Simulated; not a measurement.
Er14+, 54 electrons, occupied as [Kr] 4d9 4f8 5s1 (not the ground configuration).

Calculated with a radial shooting solver on a logarithmic mesh with Libxc functionals: non-relativistic Kohn-Sham, PBE, spin-polarised, spherical densities, point nucleus; open shells are filled with parallel spins first (spin-orbit coupling, left out, can overturn this in heavy ions); relativity is left out, which matters for an element this heavy.

Energy parts (eV):
part                      energy
total                 -338310.38
kinetic                338229.21
electron-nucleus      -788116.72
Hartree                118517.86
exchange-correlation    -6940.74

Orbitals (lengths in bohr, moments of r in powers of bohr):
orbital  occ.  eigenvalue (eV)      <r>
1s up       1        -53737.84  0.02229
1s down     1        -53737.68  0.02229
2s up       1        -8922.444  0.09459
2s down     1        -8921.479  0.09459
2p up       3        -8530.470  0.08013
2p down     3        -8529.748  0.08013
3s up       1        -2223.184   0.2424
3s down     1        -2218.259   0.2421
3p up       3        -2045.656   0.2322
3p down     3        -2041.125   0.2319
3d up       5        -1714.963   0.2050
3d down     5        -1711.409   0.2046
4s up       1        -663.9542   0.5361
4s down     1        -655.1367   0.5367
4p up       3        -591.8857   0.5442
4p down     3        -583.0938   0.5449
4d up       5        -461.8612   0.5608
4d down     4        -453.0670   0.5620
4f up       7        -295.4216   0.5962
4f down     1        -286.6009   0.6002
5s up       1        -281.6531    1.092
5s down     0        -275.9118    1.100

The highest occupied level is 5s up at -281.65 eV. The density falls to 0.001 e/bohr^3 at r = 2.02 bohr. Spin moment in Bohr magnetons: 8. Virial ratio -V/T = 2.00024. The electron density at the nucleus is 2.244e+05 e/bohr^3. Summed over all electrons, <r^2> = 11.69 bohr^2, which gives a Langevin (diamagnetic) susceptibility term of -9.26 x 10^-6 cm^3/mol. The spin density at the nucleus is 145.9 e/bohr^3 (1s 0.3, 2s -1.2, 3s -7.1, 4s 3.3, 5s 150.6).

The calculation behind this took 0.26 s on one thread (processor not recorded).
